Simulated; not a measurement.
# Nudged elastic band run: CH5FGe

The input (input.yaml):

```yaml
crystal:
  periodic: [false, false, false]
  atoms:
    - { symbol: Ge, position_ang: [0.216316, 0.030696, 0.048221] }
    - { symbol: F, position_ang: [-0.018059, -0.081516, 1.796271] }
    - { symbol: H, position_ang: [1.745267, 0.197053, -0.168256] }
    - { symbol: C, position_ang: [-0.80428, 1.575143, -0.574722] }
    - { symbol: H, position_ang: [-1.882457, 1.430749, -0.36927] }
    - { symbol: H, position_ang: [-0.459638, 2.49258, -0.059785] }
    - { symbol: H, position_ang: [-0.663231, 1.704797, -1.66658] }
    - { symbol: H, position_ang: [-0.304518, -1.309102, -0.539778] }
basis:
  gaussian: { orbitals: def2-SVP }
hamiltonian:
  xc: pbe
neb:
  order_check: false
  images: 7
  f_tol: 0.2
  max_iterations: 60
  final_atoms:
    - { symbol: Ge, position_ang: [0.04119244, -0.21418391, -0.6991172] }
    - { symbol: F, position_ang: [1.33496276, 0.25555091, 1.25570276] }
    - { symbol: H, position_ang: [1.97981447, -0.10728913, 0.65992787] }
    - { symbol: C, position_ang: [-0.94659925, 1.53307062, -0.71780626] }
    - { symbol: H, position_ang: [-1.89306312, 1.38968334, -1.28441217] }
    - { symbol: H, position_ang: [-1.23080212, 1.83471276, 0.31169136] }
    - { symbol: H, position_ang: [-0.36621542, 2.34473789, -1.19766352] }
    - { symbol: H, position_ang: [-1.08988976, -0.99588247, 0.13777816] }
  initial_path:
    images:
      - { positions_ang: [[0.216316, 0.030696, 0.048221], [-0.018059, -0.081516, 1.796271], [1.745267, 0.197053, -0.168256], [-0.80428, 1.575143, -0.574722], [-1.882457, 1.430749, -0.36927], [-0.459638, 2.49258, -0.059785], [-0.663231, 1.704797, -1.66658], [-0.304518, -1.309102, -0.539778]] }
      - { positions_ang: [[0.15986205, 0.02275138, 0.03835145], [0.25685688, -0.0598171, 1.73210419], [1.73195632, 0.14274934, -0.02178772], [-0.83187616, 1.58190867, -0.59591486], [-1.90508453, 1.41324886, -0.49976186], [-0.56420328, 2.46887656, -0.01642873], [-0.59909663, 1.76807458, -1.64495997], [-0.41901466, -1.29739228, -0.5255015]] }
      - { positions_ang: [[0.1034081, 0.01480677, 0.0284819], [0.53177275, -0.03811821, 1.66793739], [1.71864565, 0.08844568, 0.12468056], [-0.85947231, 1.58867434, -0.61710772], [-1.92771207, 1.39574871, -0.63025371], [-0.66876855, 2.44517312, 0.02692754], [-0.53496225, 1.83135215, -1.62333994], [-0.53351132, -1.28568257, -0.511225]] }
      - { positions_ang: [[0.04695415, 0.00686215, 0.01861234], [0.80668863, -0.01641931, 1.60377058], [1.70533497, 0.03414201, 0.27114883], [-0.88706847, 1.59544001, -0.63830058], [-1.9503396, 1.37824857, -0.76074557], [-0.77333383, 2.42146968, 0.0702838], [-0.47082788, 1.89462973, -1.60171991], [-0.64800798, -1.27397285, -0.4969485]] }
      - { positions_ang: [[-0.00949981, -0.00108246, 0.00874279], [1.08160451, 0.00527958, 1.53960377], [1.6920243, -0.02016165, 0.41761711], [-0.91466462, 1.60220569, -0.65949344], [-1.97296713, 1.36074843, -0.89123743], [-0.8778991, 2.39776624, 0.11364007], [-0.4066935, 1.95790731, -1.58009988], [-0.76250464, -1.26226314, -0.482672]] }
      - { positions_ang: [[0.00317326, -0.05435782, -0.16822221], [1.14494407, 0.06784741, 1.46862852], [1.76397184, -0.04194352, 0.4781948], [-0.92264828, 1.58492192, -0.67407165], [-1.95299113, 1.36798215, -0.98953111], [-0.96612486, 2.25700287, 0.16315289], [-0.39657398, 2.05461495, -1.48449079], [-0.84435092, -1.19566797, -0.32755946]] }
      - { positions_ang: [[0.01584632, -0.10763319, -0.3451872], [1.20828364, 0.13041525, 1.39765327], [1.83591938, -0.06372539, 0.53877249], [-0.93063194, 1.56763815, -0.68864985], [-1.93301513, 1.37521588, -1.0878248], [-1.05435061, 2.1162395, 0.21266572], [-0.38645446, 2.1513226, -1.3888817], [-0.9261972, -1.1290728, -0.17244692]] }
      - { positions_ang: [[0.02851938, -0.16090855, -0.5221522], [1.2716232, 0.19298308, 1.32667802], [1.90786692, -0.08550726, 0.59935018], [-0.93861559, 1.55035439, -0.70322806], [-1.91303913, 1.38244961, -1.18611848], [-1.14257636, 1.97547613, 0.26217854], [-0.37633494, 2.24803024, -1.29327261], [-1.00804348, -1.06247764, -0.01733438]] }
      - { positions_ang: [[0.04119244, -0.21418391, -0.6991172], [1.33496276, 0.25555091, 1.25570276], [1.97981447, -0.10728913, 0.65992787], [-0.94659925, 1.53307062, -0.71780626], [-1.89306312, 1.38968334, -1.28441217], [-1.23080212, 1.83471276, 0.31169136], [-0.36621542, 2.34473789, -1.19766352], [-1.08988976, -0.99588247, 0.13777816]] }
```

Run as:

```bash
$ dft run input.yaml --threads 2 --pin off --max-ram 3072MiB --backend cpu --events-out ev --progress --plain --runs-dir out
```

Output, in part (warnings, iteration lines, the closing report on the highest movable image, with atoms numbered from 0):

```
NEB end point (image 0): max|allowed force component| = 3.211e-3 eV/Å (the criterion of neb.relax_end_points is 4.000e-2)
NEB end point (image 8): max|allowed force component| = 7.645e-3 eV/Å (the criterion of neb.relax_end_points is 4.000e-2)
NEB iter   1: max|band force component| = 4.397e0 eV/Å  barrier→ = 3.4966 eV  barrier← = 1.5013 eV  Δτ_max = 0.2000 Å  (229 SCF iters)
NEB iter   2: max|band force component| = 2.193e0 eV/Å  barrier→ = 2.5858 eV  barrier← = 0.5905 eV  Δτ_max = 0.2000 Å  (219 SCF iters)
NEB iter   3: max|band force component| = 1.437e0 eV/Å  barrier→ = 2.4270 eV  barrier← = 0.4317 eV  Δτ_max = 0.1846 Å  (204 SCF iters)
NEB iter   4: max|band force component| = 4.503e-1 eV/Å  barrier→ = 2.3781 eV  barrier← = 0.3828 eV  CI = image 5  Δτ_max = 0.1209 Å  (200 SCF iters)
NEB iter   5: max|band force component| = 6.087e-1 eV/Å  barrier→ = 2.3777 eV  barrier← = 0.3824 eV  CI = image 5  Δτ_max = 0.0502 Å  (196 SCF iters)
NEB iter   6: max|band force component| = 1.501e-1 eV/Å  barrier→ = 2.3760 eV  barrier← = 0.3808 eV  CI = image 5  Δτ_max = 0.0000 Å  (372 SCF iters)
Total energy: -60329.21659414 eV, -2217.0578172230 hartree
Atom 0 at     0.219607    -0.056958    -0.424171 Å, force    -0.001591    -0.050630     0.012737 eV/Å
Atom 1 at     0.923493     0.155123     1.532437 Å, force     0.017796     0.010821    -0.027191 eV/Å
Atom 2 at     1.609336    -0.047998     0.491674 Å, force    -0.036470     0.018768     0.012394 eV/Å
Atom 3 at    -0.883315     1.565246    -0.696403 Å, force    -0.010930     0.005997    -0.025117 eV/Å
Atom 4 at    -1.954620     1.326782    -0.836257 Å, force     0.004456     0.008907     0.003596 eV/Å
Atom 5 at    -0.762809     2.190836     0.212389 Å, force     0.005879    -0.007549     0.001774 eV/Å
Atom 6 at    -0.515398     2.149707    -1.563787 Å, force     0.005149    -0.011152     0.032009 eV/Å
Atom 7 at    -0.806895    -1.242338    -0.249781 Å, force     0.015711     0.024837    -0.010203 eV/Å
Dipole moment:    -0.138400     0.124800    -0.341664 e Å
```

The run converged. The threshold of 0.2 eV/Å is loose, so the images may lie well off the minimum-energy path. Another band between the same ends (7 images) ends at a top of the same energy, where a vibrational analysis finds 2 clearly imaginary modes. The orbitals stay closed-shell, which can raise the energy where a bond breaks towards radicals; this wasn't checked here.

Final band (atoms are numbered from 1 in the order of the input):

```
image  path coordinate (Å)  energy (eV)  Ge1–F2 (Å)  Ge1–H3 (Å)  F2–H3 (Å)
    0                 0.00         0.00        1.77        1.55       2.65
    1                 0.47         0.01        1.77        1.55       2.65
    2                 0.93         0.02        1.77        1.55       2.63
    3                 1.40         0.35        1.78        1.54       2.27
    4                 1.86         1.50        1.88        1.54       1.76
    5                 2.33         2.38        2.09        1.66       1.26
    6                 2.85         2.03        2.39        2.12       0.97
    7                 3.36         2.00        2.43        2.30       0.95
    8                 3.88         2.00        2.39        2.37       0.95
```

Run time: 55 s on 2 threads of Arm Neoverse V1 (shared host), peak memory 0.12 GiB.
